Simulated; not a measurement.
# Ligand exchange: Ge(CH3)3F + C4H8F2 → GeH(CH3)3 + C4H7F3

Gas-phase species: Ge(CH3)3F, singlet; C4H8F2 `CCC(F)CF`, singlet; GeH(CH3)3, singlet; C4H7F3 `FCCC(F)CF`, singlet. The partners trade F for H: Ge–F and C–H bonds give way to Ge–H and C–F.

Shapes, held fixed at every level: PBE0-D4/def2-TZVP. Flexible molecules stand in one conformer, not always the lowest. Programs: an electronic-structure code. The zero-point and thermal change to 298 K, harmonic and unscaled (PBE0-D4/def2-TZVP), is -4.5 kJ/mol.

```
             level                    kind  ΔH(298 K) (kJ/mol)
       HF/def2-SVP            Hartree–Fock              +145.1
     HF/def2-TZVPP            Hartree–Fock              +156.7
  SPW92/def2-TZVPP                     LDA              +141.2
 PBE-D4/def2-TZVPP                     GGA              +148.8
PBE0-D4/def2-TZVPP           global hybrid              +150.7
wB97M-V/def2-TZVPP  range-separated hybrid              +153.7
     CCSD/def2-SVP   coupled cluster or CI              +147.5
    MP2/def2-TZVPP     perturbation theory              +163.3
```

MP2/def2-TZVPP gives ΔH(298 K) = +163.3 kJ/mol; the levels span +141.2 to +163.3. The median of the levels is +149.7. No measured value is set beside it here. Relativity is left out for Ge. Outer-core shells of Ge are correlated, in sets that cover them unevenly. MP2/def2-TZVPP lies outside the range of the other correlated levels here, so it shouldn't be taken on trust.

Run times: 28 timed runs behind this (inputs of 14 atoms) took 1.1 s to 15 min of wall time each (median 6.8 s), on 4 threads of various Arm Neoverse and Intel Xeon processors. Of these: PBE-D4/def2-TZVPP single point (4 runs), 1.9 to 4.1 s each; PBE0-D4/def2-TZVP vibrational analysis (4 runs), 2.4 to 5.3 min each. This isn't a like-for-like benchmark. The hosts were shared, so the times are rough. The program was a development build.
